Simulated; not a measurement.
Cost and result for the atomization energy of `[CH2][Si](N)(F)F` radical (9 atoms, 8 bonds).

Z-matrix (Å, degrees):
```
Si
N 1 1.688
F 1 1.594 2 114.7
C 1 1.823 2 112.1 3 122.1
F 1 1.591 2 105.8 3 -114.3
H 2 1.006 1 121.8 3 -74.0
H 2 1.007 1 121.2 3 79.1
H 4 1.085 1 122.3 2 39.9
H 4 1.085 1 122.4 2 -142.1
```

Charge 0, multiplicity 2. The geometry is a stationary point of PBE0-D4/def2-TZVP. It is one conformer, not always the lowest. Program: an electronic-structure code. All runs use 4 threads of a server CPU on a shared host. Times are those of one run each, without the atoms' runs, and a repeat can differ threefold. Electronic energies, without spin–orbit coupling; frozen cores. CCSD(T)/CBS adds CCSD(T) − MP2 in def2-TZVPP to the MP2 limit, and its time is that of the two runs behind it. T1 = 0.011; ⟨S²⟩ of the reference is 0.76. HSE06 is the plane-wave form, built on full-range PBE exchange.

CCSD(T)/CBS is a level of theory with its own doubt, some kJ/mol a heavy atom from the limit and from the frozen cores, so smaller differences don't rank the functionals.

```
                             level  functions  wall time
                BLYP-D4/def2-TZVPP        222      1.6 s
   PBE-D4/def2-TZVPP (with forces)        222      1.9 s
                PBE0-D4/def2-TZVPP        222      2.5 s
               BHLYP-D4/def2-TZVPP        222      2.6 s
               HSE06-D4/def2-TZVPP        222      2.8 s
r2SCAN-D4/def2-TZVPP (with forces)        222      3.2 s
               PBE-QIDH/def2-TZVPP        222      3.3 s
                 B97M-V/def2-TZVPP        222      4.7 s
  ωB97M-V/def2-TZVPP (with forces)        222        7 s
                  CCSD(T)/def2-SVP         94        7 s
                    MP2/def2-QZVPP        418       13 s
                CCSD(T)/def2-TZVPP        222      5 min
                 CCSD(T)/CBS(def2)          –    5.2 min
```

Question: What atomization energy does each give, and how far from CCSD(T)/CBS? (Estimate.)

Answer: The calculation gave: 
```tsv
level	atomization (kJ/mol)	difference from CCSD(T)/CBS	per bond
BLYP-D4/def2-TZVPP	3533.5	-11.9	-1.5
PBE-D4/def2-TZVPP (with forces)	3587.4	42.0	5.3
PBE0-D4/def2-TZVPP	3517.6	-27.8	-3.5
BHLYP-D4/def2-TZVPP	3427.3	-118.1	-14.8
HSE06-D4/def2-TZVPP	3519.7	-25.7	-3.2
r2SCAN-D4/def2-TZVPP (with forces)	3546.6	1.2	0.1
PBE-QIDH/def2-TZVPP	3500.9	-44.5	-5.6
B97M-V/def2-TZVPP	3539.5	-5.9	-0.7
ωB97M-V/def2-TZVPP (with forces)	3545.4	0.0	0.0
CCSD(T)/def2-SVP	3251.0	-294.4	-36.8
MP2/def2-QZVPP	3590.0	44.6	5.6
CCSD(T)/def2-TZVPP	3435.6	-109.8	-13.7
CCSD(T)/CBS(def2)	3545.4	0.0	0.0
```

In def2-TZVPP, CCSD(T) changes the Hartree–Fock value by +835.4 kJ/mol (the triples alone add +46.4 kJ/mol) and MP2 changes it by +922.7 kJ/mol; breaking electron pairs costs correlation energy, which Hartree–Fock lacks. The D4 term adds +27.7 kJ/mol with B3LYP and +14.3 kJ/mol with PBE0; it sums over pairs of atoms, weighted by their polarisabilities, and B3LYP, whose exchange is more repulsive, gets the larger term. From r2SCAN to r2SCAN0 (25 % exact exchange), in def2-TZVPP and without D4, the atomization energy moves by −65.6 kJ/mol: exact exchange takes away binding that semilocal exchange gives to molecules.

B3LYP here is the variant with VWN-RPA as its local correlation; programs differ in this.

Wall-clock times of runs on species here (9 atoms): PBE0-D4/def2-SVP single point, 0.95 s; PBE0-D4/def2-TZVPP single point, 2.5 s; wB97M-V/def2-SVP single point, 3 s; wB97M-V/def2-TZVPP single point, 7 s; wB97M-V/def2-QZVPP single point, 14 s; CCSD(T)/def2-TZVPP single point, 5 min. They ran on 4 threads (processor not recorded). The program was a development build.
